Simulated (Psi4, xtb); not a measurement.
GFN1-xTB against SAPT0 for weakly bound pairs: interaction energy at the lowest point of the other level's approach curve.

Values in kJ/mol, from Psi4 and xtb. Where two bases are given, the first is that of GFN1-xTB. SAPT0 is a level with its own limits. The orientations were chosen at GFN2-xTB, which favours that level's own wells.

| system | basis | GFN1-xTB | SAPT0 | GFN1-xTB − SAPT0 |
|---|---|---|---|---|
| ClCl.[SiH4] singlet | — / jun-cc-pVDZ | -3.7 | -1.6 | -2.1 |
| C#C.FF singlet | — / jun-cc-pVDZ | -0.6 | -0.3 | -0.3 |
| C=C.FC(F)F singlet | — / jun-cc-pVDZ | -5.7 | -7.3 | 1.6 |
| COC.O=C=S singlet | — / jun-cc-pVDZ | -8.7 | -11.0 | 2.3 |
| CF.[SiH3]Cl singlet | — / jun-cc-pVDZ | -3.4 | -3.2 | -0.3 |
| F[Si](F)(F)F.O singlet | — / jun-cc-pVDZ | -17.1 | -13.5 | -3.7 |
| FB(F)F.N#N singlet | — / jun-cc-pVDZ | -1.9 | -2.1 | 0.1 |
| C1CC1.O=S=O singlet | — / jun-cc-pVDZ | -7.9 | -8.2 | 0.2 |
| FB(F)F.FC(F)F singlet | — / jun-cc-pVDZ | -6.8 | -7.1 | 0.3 |
| CCC.c1ccncc1 singlet | — / jun-cc-pVDZ | -9.8 | -8.3 | -1.4 |
| [C-]#[O+].[SiH3][SiH3] singlet | — / jun-cc-pVDZ | -4.2 | -1.3 | -2.9 |

Task: What do these rows say about the size and sign of the difference from SAPT0?

Result: The mean difference from SAPT0 is -0.6 kJ/mol (median -0.3) and the mean absolute one 1.4 kJ/mol (median 1.4); GFN1-xTB lies above in 5 and below in 6 of 11 cases. It is closest for FB(F)F.N#N singlet (0.1), C1CC1.O=S=O singlet (0.2), FB(F)F.FC(F)F singlet (0.3) and furthest off for F[Si](F)(F)F.O singlet (-3.7), [C-]#[O+].[SiH3][SiH3] singlet (-2.9), COC.O=C=S singlet (2.3).
